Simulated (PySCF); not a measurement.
**Mo(CO)6, C₆MoO₆: shieldings with and without spin–orbit coupling**

Geometry:
```
atom   x (Å)   y (Å)   z (Å)
 Mo1   0.002   0.001   0.002
  C2  -0.014   0.001   1.982
  O3  -0.033   0.006   3.116
  C4   0.008   0.010  -1.978
  O5   0.007   0.023  -3.112
  C6   1.982   0.003   0.003
  O7   3.117  -0.003  -0.007
  C8  -1.977  -0.014  -0.012
  O9  -3.112  -0.028  -0.024
 C10  -0.006   1.980   0.007
 O11  -0.011   3.115   0.013
 C12   0.014  -1.979   0.003
 O13   0.025  -3.114   0.008
```

Level of theory for the GIAO shieldings: PBE/x2c-SVPall-2c (x2c-SVPall-2c with s functions decontracted on Mo), IEF-PCM dichloromethane, Gaussian nuclear model, structure from GFN2-xTB (PySCF 2.14 with density-fitted X2C routines). The geometry comes from tight binding, so the shape of the complex may be an artefact.

Equivalent atoms are averaged.

Isotropic shieldings, scalar-relativistic X2C:
```json
{"atoms": "Mo1", "σ (ppm)": "1720"}
{"atoms": "O3/O5/O7/O9/O11/O13", "σ (ppm)": "-20.5"}
{"atoms": "C2/C4/C6/C8/C10/C12", "σ (ppm)": "4.7"}
```

Q: Give the shieldings of the two-component calculation and the changes.

A: 
```json
{"atoms": "Mo1", "place against the nearest atom past Zn": "itself", "spin change": "+446", "σ, full (ppm)": "2166"}
{"atoms": "O3/O5/O7/O9/O11/O13", "place against the nearest atom past Zn": "2 bonds away", "spin change": "-0.7", "σ, full (ppm)": "-21.2"}
{"atoms": "C2/C4/C6/C8/C10/C12", "place against the nearest atom past Zn": "bonded", "spin change": "+5.1", "σ, full (ppm)": "9.8"}
```

Spin change: spin–orbit X2C less spin-free X2C; at a heavy nucleus it also holds the spin-dependent field terms, which shield all compounds of the element alike (a few ppm at F already). At C2/C4/C6/C8/C10/C12 (bonded): shielded by 5.1 ppm, so its chemical shift falls against a spin-free estimate.

Q: How much does spin–orbit coupling lower the total energy, and what happens to the HOMO–LUMO gap?

A: With screened-nuclear spin–orbit coupling the energy falls by 6.6 eV, nearly all of it in the cores of the heavy atoms; the gap goes from 3.98 to 3.93 eV.

Cost: of two timed runs behind this (inputs of 13 atoms), the shorter needed 47 s of wall time and the longer 83 s, on one thread of Intel Xeon 6975P-C. The hosts were shared, so the times are rough.
